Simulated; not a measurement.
Spin polarisation of the 6d5 shell in Hs2+. Start: [Rn] 5f14 6d(up 2.5, down 2.5) 7s(up 0.5, down 0.5); electrons of 6d are moved from spin down to spin up, other shells keep equal spins. All-electron calculation, scalar-relativistic Kohn-Sham, LDA (Slater exchange, Perdew-Wang correlation), spin-polarised, spherical densities, finite nucleus; Fermi nuclear charge, rms radius of each element as measured or else 0.836 A^(1/3) + 0.57 fm. Program: a radial shooting solver on a logarithmic mesh with Libxc functionals. Estimate the energy gained and the exchange splitting at a moment of 5 Bohr magnetons.

Answer. At moment 5 the spin-polarisation energy is -3.423 eV and the 6d exchange splitting 2.785 eV, that is 0.557 eV per Bohr magneton; E = -I m^2/4 would give I = 0.548 eV.

Cost: of two timed runs behind this, the shorter took 0.36 s of wall time and the longer 0.37 s, on one thread (processor not recorded).
